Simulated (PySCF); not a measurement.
C5H3O3 (charge -1).
SMILES: `O=C([O-])c1ccco1`

Torsions of this conformer, `[O:1]=[C:2]([O-:3])[c:4]1[cH:5][cH:6][cH:7][o:8]1`: O1–C2–C4–C5 -1°.

The closed-shell ground state was solved at several levels (PySCF, density fitting, gas phase, non-relativistic). Geometry: PBE0-D3(BJ)/def2-SVP; no solvent, vibrations or thermal averaging. The geometry's basis has no diffuse functions, a weakness for an anion. No diffuse functions stand in pcJ-1, pcSseg-1 and pcSseg-2, which bears on an anion's orbital energies.

| level | basis functions | HOMO (eV) | LUMO (eV) | gap (eV) |
| --- | --- | --- | --- | --- |
| B3LYP/pcJ-1 | 246 | -1.19 | 3.84 | 5.03 |
| wB97X-D/pcSseg-2 | 330 | -3.80 | 5.36 | 9.16 |
| CAM-B3LYP/def2-SVPD | 193 | -3.48 | 4.45 | 7.93 |

(1) What might PBE0/pcSseg-1 (151 basis functions) give for the same quantities?

(2) Over all these levels, which gives the widest orbital gap and which the narrowest?

Results:

(1) HOMO -1.52 eV, LUMO 4.03 eV, gap 5.55 eV.

(2) wB97X-D/pcSseg-2 (range-separated hybrid) has the widest, 9.16 eV, and B3LYP/pcJ-1 (global hybrid, 20 % exact exchange) the narrowest, 5.03 eV. Functional and basis both differ between the two, so the spread mixes both effects.

Wall times with 11 atoms in the input: PBE0/pcSseg-1 NMR shielding, 13 s; B3LYP/pcJ-1 indirect spin-spin coupling, 28 s; wB97X-D/pcSseg-2 NMR shielding, 65 s; TDDFT CAM-B3LYP/def2-SVPD, 3.4 min. They ran on one thread (processor not recorded). The times give a sense of scale, and aren't a controlled comparison.
